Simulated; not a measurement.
Al₃O₉H₉, a hydroxylated oxide cluster was relaxed with r2SCAN-D4 (def2-SVP) in these states: charge +1 doublet, neutral singlet. The geometries follow in no particular order.

A:

Cartesian coordinates in Å:
```
Al -1.564 -0.929 0.189
Al 0.325 1.501 -0.554
Al 1.116 -1.286 0.699
O 0.480 2.041 -2.366
O -2.404 0.442 0.909
O 0.037 -0.224 -0.350
O -1.100 2.412 -0.117
O -2.597 -1.790 -0.848
O 1.934 -2.599 0.010
O 1.892 1.986 0.010
O 1.960 -0.099 1.663
O -0.505 -1.887 1.342
H -0.226 2.554 -2.795
H 1.340 2.350 -2.702
H -3.373 0.462 0.923
H -1.668 1.968 0.565
H -2.513 -2.582 -1.385
H 2.844 -2.778 -0.239
H 2.184 1.433 0.778
H 2.538 -0.295 2.410
H -0.699 -2.679 1.859
```

B:

```xyz
21

Al    0.041    1.677   -0.790
Al   -0.278   -1.485   -0.604
Al    0.455    0.520    1.679
O    -2.020   -2.328   -0.824
O     1.061    1.235   -2.120
O    -0.370    0.146    0.095
O     0.049   -1.430   -2.287
O    -1.145    2.851   -1.171
O    -0.574    0.905    2.991
O     0.215   -2.637    0.571
O     1.720   -0.628    1.984
O     0.973    2.057    0.782
H    -2.110   -2.562   -1.764
H    -1.996   -3.151   -0.305
H     1.136    1.817   -2.883
H     0.523   -0.626   -2.565
H    -1.868    3.131   -0.606
H    -0.482    0.485    3.849
H     0.859   -2.313    1.224
H     2.599   -0.577    1.598
H     1.211    2.915    1.146
```

**Question.** Judge from the bond lengths which geometry belongs to which state (an estimate).

**Answer.** A is the charge +1 doublet (Al2–O4 1.897 Å, Al2–O7 1.747 Å, Al1–O12 1.835 Å); B is the neutral singlet (Al2–O4 1.948 Å, Al2–O7 1.715 Å, Al1–O12 1.866 Å).

At r2SCAN-D4/def2-SVP the gap within one spin of the relaxed charge 1 doublet nearly closes, so an electron or hole may be smeared out by delocalisation error.

Time and hardware: of two timed runs behind this (r2SCAN-D4/def2-SVP relaxation; inputs of 21 atoms), the shorter took 65 s of wall time and the longer 70 s, on one NVIDIA H100 GPU, with 2 threads of AMD EPYC 7R13. Launch command: `dft run in.yaml --threads 2 --pin off --events-out ev --progress --plain --max-ram 22528MiB --backend cuda --devices 0, --max-vram 18GiB`. The hosts and some GPUs were shared, so the times are rough. The program was a development build.
